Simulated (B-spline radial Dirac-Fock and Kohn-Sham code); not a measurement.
**Cross section and asymmetry of the 5d5/2 subshell of Es⁶⁺**

System: einsteinium as Es⁶⁺ in the configuration [Rn] 5f7. The computed 5d5/2 threshold is 228.3 eV; without correlation, outer thresholds are uncertain by 1 to 2 eV. With an open shell the threshold is an average over the terms of the final ion.

Input of the calculation (task.json; shells as n, l, electrons):

```json
{"items": [{
  "Z": 99,
  "q": 6,
  "cfg": [[1, 0, 2], [2, 0, 2], [2, 1, 6], [3, 0, 2], [3, 1, 6], [3, 2, 10], [4, 0, 2], [4, 1, 6], [4, 2, 10], [4, 3, 14], [5, 0, 2], [5, 1, 6], [5, 2, 10], [5, 3, 7], [6, 0, 2], [6, 1, 6]],
  "A": 252,
  "rrms": 5.8505,
  "do": ["binding", "quiet", "photo", "scan"],
  "hv": [35.3, 88.6, 124.0, 125.0, 272.0, 294.0, 360.0, 721.0, 1010.0, 1120.0, 1320.0, 1580.0, 1900.0, 2170.0, 2920.0, 4390.0, 4870.0, 6160.0, 13300.0, 20900.0, 22900.0, 36200.0, 37300.0]
}]}
```

Run with: `python xray_run.py task.json out`

Method: a relativistic central-field model (Hartree-Slater potential of the initial state, Latter tail, multipole expansion of the photon field, Dirac-Fock thresholds). Computed with a radial atomic solver. Interchannel coupling and autoionising resonances are not included, so magnitudes near threshold are approximate.

Q: How do σ and β run from threshold to 400 eV kinetic energy?

A: The cross section has a minimum of 0.17 Mb near 131 eV kinetic energy, a Cooper minimum, where a dipole matrix element changes sign; it needs a radial node in the bound orbital. It is largest at the lowest energy, 0.372 Mb. β ranges from -0.77 (at 130.9 eV) to 1.13.

```csv
kinetic energy (eV),σ (Mb),β
1.5,0.372,0.99
1.9,0.369,1.02
2.3,0.366,1.04
2.9,0.362,1.06
3.7,0.358,1.08
4.6,0.352,1.10
5.7,0.345,1.12
7.2,0.336,1.13
9.0,0.325,1.13
11.2,0.310,1.12
14.0,0.294,1.08
17.5,0.279,1.02
21.9,0.267,0.94
27.4,0.251,0.81
34.2,0.232,0.63
42.8,0.215,0.39
53.5,0.198,0.09
66.9,0.184,-0.23
83.7,0.174,-0.52
104.7,0.168,-0.71
130.9,0.167,-0.77
163.6,0.169,-0.67
204.6,0.171,-0.47
255.8,0.171,-0.21
319.9,0.168,0.06
400.0,0.161,0.32
```

Run: 4.9 s of CPU time on 1 thread of Neoverse-V1 (shared host), peak memory 0.40 GiB.
